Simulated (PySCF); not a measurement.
Compound: mer-Mo(NH3)3(CO)3, C3H9MoN3O3 (singlet state).
Bonds: Mo1–N2, Mo1–N6, Mo1–N10, Mo1–C14, Mo1–C16, Mo1–C18, C14–O15, C16–O17, C18–O19. Hydrogens: H3, H4, H5 on N2; H7, H8, H9 on N6; H11, H12, H13 on N10.

Level of theory: PBE0-D3(BJ)/def2-SVP geometry optimisation, gas phase, def2 core potentials past Kr (PySCF 2.14.0).

(1) How far are the bound atoms from Mo1?

(2) List the angles at Mo1.

(3) What is the shape at Mo1?

(4) What are the other bond lengths?

(5) Give some angles away from the centre.

(6) What are the rotational constants (commonest isotopes, rigid rotor)?

Results:

(1) 6 atoms: C14 1.916 Å, C18 2.002 Å, C16 2.004 Å, N6 2.286 Å, N2 2.286 Å, N10 2.360 Å. The nearest atom not counted as bound is H3, at 2.74 Å.

(2) 
```json
{"angle": "N10–Mo1–C14", "degrees": "179.7", "distance of the outer atoms (Å)": "4.28"}
{"angle": "N2–Mo1–N6", "degrees": "172.8", "distance of the outer atoms (Å)": "4.56"}
{"angle": "C16–Mo1–C18", "degrees": "167.3", "distance of the outer atoms (Å)": "3.98"}
{"angle": "N10–Mo1–C18", "degrees": "96.7", "distance of the outer atoms (Å)": "3.27"}
{"angle": "N10–Mo1–C16", "degrees": "96.0", "distance of the outer atoms (Å)": "3.25"}
{"angle": "N2–Mo1–C14", "degrees": "93.6", "distance of the outer atoms (Å)": "3.07"}
{"angle": "N6–Mo1–C14", "degrees": "93.6", "distance of the outer atoms (Å)": "3.07"}
{"angle": "N2–Mo1–C16", "degrees": "90.5", "distance of the outer atoms (Å)": "3.05"}
{"angle": "N6–Mo1–C16", "degrees": "90.5", "distance of the outer atoms (Å)": "3.05"}
{"angle": "N6–Mo1–C18", "degrees": "90.4", "distance of the outer atoms (Å)": "3.05"}
{"angle": "N2–Mo1–C18", "degrees": "90.3", "distance of the outer atoms (Å)": "3.05"}
{"angle": "N6–Mo1–N10", "degrees": "86.5", "distance of the outer atoms (Å)": "3.18"}
{"angle": "N2–Mo1–N10", "degrees": "86.2", "distance of the outer atoms (Å)": "3.18"}
{"angle": "C14–Mo1–C16", "degrees": "83.7", "distance of the outer atoms (Å)": "2.62"}
{"angle": "C14–Mo1–C18", "degrees": "83.6", "distance of the outer atoms (Å)": "2.61"}
```

(3) Distorted octahedral: the three widest angles are 179.7°, 172.8° and 167.3°, the others run from 83.6° to 96.7°. The Mo–C distances aren't all alike: 1.916 to 2.004 Å. The Mo–N distances aren't all alike: 2.286 to 2.360 Å.

(4) C14–O15 1.173 Å; C16–O17, C18–O19 1.164 Å. (A selection.)

(5) Mo1–C14–O15 179.8°, Mo1–C16–O17 173.0°.

(6) A = 1031, B = 840.6, C = 710.5 MHz: an asymmetric top.

Point group: near Cs, missed by 0.11 Å at most; the miss may be what the optimiser left on a soft mode. Charge 0, singlet. PBE0-D3(BJ)/def2-SVP frequencies: not computed here.

The PBE0-D3(BJ)/def2-SVP geometry optimisation behind this (19 atoms in its input) took 5.4 min of wall time on one thread of Arm Neoverse V1, with a peak memory of 1.2 GiB. The host was shared with other jobs, which can slow a run.
